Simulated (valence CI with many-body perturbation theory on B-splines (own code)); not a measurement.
**Ladder of approximations for Np IV**

Computed by valence CI with perturbative core correlation (CI+MBPT): four valence electrons over a frozen Dirac-Fock core [Rn], a basis of 8 s, 8 p, 9 d, 9 f, 6 g, 3 h, 2 i functions for each j, with the one-electron correlation potential Σ1 (screened to all orders), the two-electron term Σ2, the three-electron term Σ3, Breit, model QED; the open f shell's mean field enters the energy denominators; selected single and double excitations, second order for the rest, scaled by the run's own slope (own B-spline code, finite nucleus).

Against measured spectra of neutral and singly charged lanthanides and actinides this method errs by a few hundred cm⁻¹ within a configuration and by up to about 5,000 between configurations. No measured spectrum was set against this ion. As an estimate, terms of the open shell hold to a few per cent of their energy, and close levels can change places. Core correlation moves these levels by up to 39000 cm⁻¹, and in measured spectra 5 to 20 % of such shifts remained as error; rates that hang on mixing are uncertain with them. Among the levels kept, up to 440 cm⁻¹ of a level comes from second order outside the variational space, and about a tenth of that is noise between levels of different J, which matters for small intervals.

Each rung adds one term. CI alone is the Dirac-Coulomb CI over the frozen core; QED comes last and gives the full result, which names the levels. Energies are above (5f5/2^4) J=4 on the same rung, in cm⁻¹. A blank means that the level has no clear partner on that rung.

Levels are named by their leading jj configuration (3d3/2^4 stands for four electrons in 3d with j = 3/2), which in mixed levels can hold well under half, so a name can repeat and another be missing. Letters in brackets count levels of one name in rising energy.

| Level | CI alone | Σ1 | Σ2 | Σ3 | Breit | QED | Full |
| --- | --- | --- | --- | --- | --- | --- | --- |
| (5f5/2^3 5f7/2) J=5 [a] | 2984 | +533 | +599 | +61 | -155 | +23 | 4044 |
| (5f5/2^2 5f7/2^2) J=6 [a] | 5710 | +945 | +1052 | +67 | -261 | +37 | 7550 |
| (5f5/2^4) J=2 | 7631 | +1090 | -473 | +469 | +75 | +3.8 | 8796 |
| (5f5/2^2 5f7/2^2) J=7 [a] | 8150 | +1208 | +1338 | +9.2 | -319 | +45 | 10431 |
| (5f5/2^3 5f7/2) J=1 [a] | 8762 | +1356 | -151 | +536 | -78 | +24 | 10450 |
| (5f5/2^3 5f7/2) J=4 | 8784 | +1575 | +1030 | +41 | -37 | +19 | 11412 |
| (5f5/2^3 5f7/2) J=3 [a] | 10187 | +1617 | +274 | +487 | -123 | +31 | 12473 |
| (5f5/2^2 5f7/2^2) J=8 [a] | 10366 | +1368 | +1558 | -77 | -350 | +49 | 12914 |
| (5f5/2^3 5f7/2) J=2 [a] |  |  |  | +436 | -77 | +26 | 13043 |
| (5f5/2^3 5f7/2) J=2 [b] |  |  |  | -457 | -152 | +36 | 13135 |
| (5f5/2^3 5f7/2) J=3 [b] | 11638 | +1928 | +29 | +414 | -71 | +27 | 13965 |
| (5f5/2^2 5f7/2^2) J=6 [b] | 13062 | +1480 | +1764 | -332 | -216 | +41 | 15800 |
| (5f5/2^3 5f7/2) J=5 [b] | 12767 | +2162 | +1016 | +319 | -195 | +41 | 16110 |
| (5f5/2^2 5f7/2^2) J=4 [a] |  |  | +883 | +429 | -241 | +48 | 16494 |
| (5f5/2^3 5f7/2) J=7 | 15032 | +1308 | +1247 | -158 | -251 | +44 | 17222 |
| (5f5/2^3 5f7/2) J=8 |  |  | +888 | +82 | -286 | +46 | 18941 |
| (5f5/2^2 5f7/2^2) J=4 [b] |  |  | +1145 | +124 | -235 | +52 | 19143 |
| (5f5/2^2 5f7/2^2) J=2 [a] | 15462 | +2528 | +1612 | +263 | -208 | +52 | 19708 |
| (5f5/2^2 5f7/2^2) J=3 [a] | 15543 | +2719 | +1569 | +385 | -227 | +54 | 20043 |
| (5f5/2^2 5f7/2^2) J=5 [a] |  |  | +1465 | +341 | -315 | +61 | 20101 |
| (5f5/2^2 5f7/2^2) J=1 | 16605 | +2763 | +2178 | -118 | -207 | +55 | 21277 |
| (5f5/2^4) J=0 |  |  |  | +641 | +52 | +21 | 21462 |
| (5f5/2^2 5f7/2^2) J=2 [b] |  |  | +2404 | -359 | -164 | +50 | 21810 |
| (5f5/2^2 5f7/2^2) J=5 [b] |  |  | +1703 | -14 | -317 | +65 | 22744 |
| (5f5/2^2 5f7/2^2) J=4 [c] |  |  | +1868 | -53 | -206 | +53 | 22996 |
| (5f5/2^2 5f7/2^2) J=3 [b] | 18382 | +2917 | +1642 | +396 | -214 | +55 | 23178 |
| (5f5/2^2 5f7/2^2) J=6 [c] |  |  | +1798 | +304 | -331 | +65 | 23187 |
| (5f5/2^2 5f7/2^2) J=0 [a] |  |  |  | -542 | -238 | +60 | 23213 |
| (5f5/2^3 5f7/2) J=5 [c] |  |  | +1138 | -360 | -167 | +46 | 23220 |
| (5f5/2^3 5f7/2) J=1 [b] |  |  | -411 | +625 | -86 | +41 | 23820 |
| (5f5/2^2 5f7/2^2) J=8 [b] | 21450 | +1686 | +1691 | -141 | -341 | +59 | 24404 |

The middle columns are the shifts that each term adds.

Question: How does the ionisation energy move along the ladder, and which term matters most?

Answer: CI alone 27.510, + Σ1 29.471, + Σ2 34.065, + Σ3 34.104, + Breit 34.195, + QED 34.221 eV. The largest step is Σ2, 4.594 eV. NIST lists 33.8 ± 0.4 eV (semi-empirical).

The run behind this took 13 min of wall time on one thread of Intel Xeon at 2.3 GHz. The host was shared, so the time is rough.
